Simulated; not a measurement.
Reactions of C2H8BClSi, SMILES `BC[SiH](C)Cl`.

Program: an electronic-structure code. Geometries: PBE0-D4/def2-TZVP. ΔE: electronic, gas phase. CBS: MP2 limit from def2 TZ/QZ plus the TZ coupled-cluster correction, frozen cores. DFT in def2-TZVPP. B3LYP here is the variant with VWN-RPA as its local correlation; programs differ in this. def2 core potentials past Kr. For Br, In outer-core shells are correlated without core-valence functions, which leaves a few kJ/mol of doubt a bond. Scalar relativity is left out up to krypton. One conformer a species, not always the lowest. Close contacts that the SMILES don't draw, and that count in the energies: Br···B 2.32 Å in `BCBr`.

| reaction | B3LYP-D4 (kcal/mol) | B2PLYP (kcal/mol) | CCSD(T)/CBS(def2) (kcal/mol) |
| --- | --- | --- | --- |
| `BC[SiH](C)Cl` + `[NH2][In]([NH2])[OH]` → `C[O][In]([NH2])[NH2]` + `BC[SiH2]Cl` | 26.0 | 26.3 | 27.8 |
| `BC[SiH](C)Cl` + `NC(F)[SiH3]` → `BC(F)[SiH3]` + `C[SiH](Cl)CN` | 14.4 | 15.1 | 14.9 |
| `BC[SiH](C)Cl` + `BBr` → `B[SiH](C)Cl` + `BCBr` | 41.9 | 42.5 | 42.6 |
| `BC[SiH](C)Cl` + `NB1OC1F` → `BB1OC1F` + `C[SiH](Cl)CN` | 51.7 | 52.6 | 52.0 |

Largest T1 diagnostic: 0.016, for `BB1OC1F`.

Wall times of runs on species here (4 to 13 atoms): PBE0-D4/def2-TZVPP single point (12 runs), 1 to 11 s each; PBE0-D4/def2-TZVP vibrational analysis (10 runs), 18 s to 7.2 min each. They ran on 2 to 4 threads of various AMD EPYC and Arm Neoverse processors (where recorded). Some hosts were shared, and the program was a development build.
